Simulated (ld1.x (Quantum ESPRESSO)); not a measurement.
## Pseudopotential generation for molybdenum: TM, PBE, scalar-relativistic.

* Element: molybdenum
* Generator: ld1.x (Quantum ESPRESSO) 7.5
* Type: norm-conserving Troullier–Martins (Kleinman–Bylander form)
* Functional: PBE
* Relativity: scalar-relativistic
* Frozen core: [Kr]
* Valence charge: 6
* Reference configuration: 4d6 5s0 5p0
* Partial waves: 5s (bound, empty): rc 3.20 bohr; 5p (bound, empty): rc 4.20 bohr; 4d (bound): rc 1.80 bohr
* Local potential: all-electron potential smoothed inside 3.35 bohr (lloc = -1)
* Core correction: Bessel-smoothed model core, default radius (core density twice the valence density)

**Question.** Estimate the cutoffs (Ry, on a coarse ladder) from which the occupation-weighted sum of valence levels, in a spherical-Bessel basis at the reference potential, stays within 10 and 1 mRy of its value at 400 Ry.

**Answer.** 40 Ry and 50 Ry.

**Question.** What does a ghost test show?

**Answer.** No extra level below or beside the all-electron valence levels (s, p, d, f tested). The logarithmic derivative shows an extra or strongly shifted pseudo pole above the reference energy (s near 1.58 Ry).

**Question.** Tests: 4d5 5s1 5p0; 4d5 5s0 5p0; 4d4 5s0 5p0; 4d4 5s1 5p1; 4d2 5s0 5p0; 4d5.5 5s0.5 5p0; 4d5 5s0.5 5p0. Which has the largest error in its energy relative to the reference configuration, and how large is it?

**Answer.** 4d2 5s0 5p0, with -2316 meV (all-electron minus pseudo) on +87.84 eV.

Run time: the calculation behind this took 1.2 s of wall time on one thread (processor not recorded).
